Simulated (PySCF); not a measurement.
## Electron correlation in Ds(94+) (darmstadtium, charge +94)

[Ne] 3s2 3p4, high-spin 3P determinant. Calculation: PySCF 2.14, in an uncontracted even-tempered set (16 s from 39 bohr⁻², ratio 2.5; 10 p from 51 bohr⁻², ratio 2.5; 4 d from 200 bohr⁻², ratio 2.7; 4 f from 290 bohr⁻², ratio 2.7); the non-relativistic Hamiltonian (point nucleus). Frozen: 1s2; 14 electrons correlated; the 17 highest virtual orbitals of each spin left out.

MP2 pair energies summed by pair of shells (mhartree):

```csv
pair,energy,share (%)
2p-2p,-188.06,33.3
3s-3p,-90.47,16.0
2p-3p,-88.36,15.6
3p-3p,-71.57,12.7
2s-2p,-53.36,9.5
2p-3s,-30.13,5.3
2s-3p,-17.36,3.1
2s-2s,-10.46,1.9
3s-3s,-7.72,1.4
2s-3s,-7.11,1.3
```

Total MP2 correlation energy: -564.61 mhartree.

At this charge a non-relativistic calculation is a model, useful for the Z dependence of the correlation energy.

Spin-orbit coupling is strong in this species, so the high-spin LS determinant is a model state.
